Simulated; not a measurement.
Program: an electronic-structure code.

The input (input.yaml):

```yaml
crystal:
  periodic: [false, false, false]
  atoms:
    - { symbol: O, position_ang: [0.837819, 0.995366, -1.152087] }
    - { symbol: C, position_ang: [0.580653, 0.61389, 0.143941] }
    - { symbol: Cl, position_ang: [2.061902, -0.1702, 0.946556] }
    - { symbol: Sn, position_ang: [-1.018888, -0.888445, 0.107095] }
    - { symbol: H, position_ang: [1.496167, 1.708149, -1.159706] }
    - { symbol: H, position_ang: [0.358595, 1.461295, 0.813314] }
    - { symbol: H, position_ang: [-2.421235, -0.190313, -0.606415] }
    - { symbol: H, position_ang: [-0.454305, -2.205081, -0.830049] }
    - { symbol: H, position_ang: [-1.352109, -1.371061, 1.720351] }
magnetization:
  spin_polarized: true
  initial_magnetization: 1
basis:
  gaussian: { orbitals: def2-SVP }
hamiltonian:
  xc: b3lyp
  dispersion: d4
neb:
  order_check: false
  images: 5
  f_tol: 0.05
  max_iterations: 8
  initial_path: idpp
  max_displacement: 0.02
  optimiser: fire
  final_atoms:
    - { symbol: O, position_ang: [0.31743511, 1.66180873, -0.37453415] }
    - { symbol: C, position_ang: [0.7356585, 0.43620212, 0.08873909] }
    - { symbol: Cl, position_ang: [2.00124124, -0.33774961, -1.03140806] }
    - { symbol: Sn, position_ang: [-1.00211083, -0.90327021, 0.14021994] }
    - { symbol: H, position_ang: [1.05525374, 2.2913718, -0.34780081] }
    - { symbol: H, position_ang: [1.26416142, 0.48991407, 1.05467852] }
    - { symbol: H, position_ang: [-1.59506293, -1.02501347, -1.46119361] }
    - { symbol: H, position_ang: [-0.49358226, -2.432247, 0.73264087] }
    - { symbol: H, position_ang: [-2.194395, -0.22741644, 1.1816582] }
```

Launched with:

```bash
$ dft run input.yaml --threads 2 --pin off --max-ram 3072MiB --backend cpu --events-out ev --progress --plain --runs-dir out
```

Q: Does this input run?

A: The input was rejected before any iteration.

```
Error: a molecule whose nuclei and cores have a total charge of 58 cannot have a net charge of 0 together with 1 unpaired electrons
```

Time and hardware: the B3LYP-D4/def2-SVP path search behind this (9 atoms in its input) lasted 0.03 s of wall time on 2 threads of Intel Xeon 6975P-C (Granite Rapids), with a peak memory of 0.051 GiB. The host was shared, so the time is rough. The program was a development build.
